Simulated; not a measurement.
CH$_{7}$NO$_{2}$Si, SMILES `CO[SiH](N)O`. Charge 0, multiplicity 1.

Z-matrix (Å, degrees):
```
C
O 1 1.409
H 1 1.096 2 111.5
H 1 1.094 2 111.3 3 121.4
H 1 1.092 2 108.2 3 -119.0
Si 2 1.633 1 124.0 3 -61.2
O 6 1.643 2 104.9 1 -50.7
N 6 1.701 2 112.4 1 -171.5
H 6 1.486 2 110.4 1 69.5
H 7 0.958 6 116.5 2 -174.4
H 8 1.008 6 120.7 2 55.7
H 8 1.007 6 119.3 2 -88.7
```

Q: List the harmonic frequencies (cm⁻¹, unscaled) at PBE0-D4/def2-TZVP. (An estimate is asked.)

A: Computed: 68, 89, 159, 191, 227, 318, 374, 381, 432, 726, 785, 801, 839, 894, 938, 966, 1153, 1184, 1218, 1480, 1497, 1499, 1579, 2211, 3019, 3086, 3120, 3602, 3697, 3929.

Q: Is this a minimum?

A: Yes, all 30 modes are real.

Q: Give the ideal-gas thermochemistry at 298.15 K and 1 bar (rigid rotor, harmonic oscillator; point group C1, symmetry number 1).

A: Zero-point energy 242.0 kJ/mol; H(298) − E = 265.5 kJ/mol; entropy 360.5 J/(mol·K), of which translation 165.4, rotation 110.4, vibration 84.8; G(298) − E = 158.0 kJ/mol. Modes under 100 cm⁻¹ are hindered rotations or soft bends, so the harmonic entropy is rough.

Wall times of runs on this molecule (12 atoms): PBE0-D4/def2-TZVP relaxation, 40 s; PBE0-D4/def2-TZVP vibrational analysis, 2.9 min. They ran on 4 threads of Arm Neoverse V1. The hosts were shared, so the times are rough. The program was a development build.
